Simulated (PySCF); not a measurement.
Cost against size for one kind of job: B3LYP/pcJ-1 indirect spin-spin coupling, non-relativistic, gas phase (PySCF). Hardware: one thread of an Arm Neoverse N1, on a shared host. Times come from a shared host and carry two figures at best.

| species (SMILES) | atoms | electrons | basis functions | SCF cycles | wall time |
| --- | --- | --- | --- | --- | --- |
| C=C/C(F)=C(/F)C=C | 14 | 60 | 276 | 14 | 2.1 min |
| C=C(F)/C=C/C=C\F | 14 | 60 | 276 | 14 | 2.0 min |
| C=C(F)/C=C/C=C/F | 14 | 60 | 276 | 14 | ? |
| FC1=CC[C@H](F)C=C1 | 14 | 60 | 276 | 14 | 2.1 min |
| CCC=C1C(F)=C1F | 14 | 60 | 276 | 14 | 2.0 min |
| FC1=C(F)CCC=C1 | 14 | 60 | 276 | 14 | 2.1 min |
| CN1CCCC1=O | 16 | 54 | 279 | 15 | ? |

Question: Estimate the withheld figures.

Answer: `C=C(F)/C=C/C=C/F`: 2.0 min; `CN1CCCC1=O`: 1.7 min.
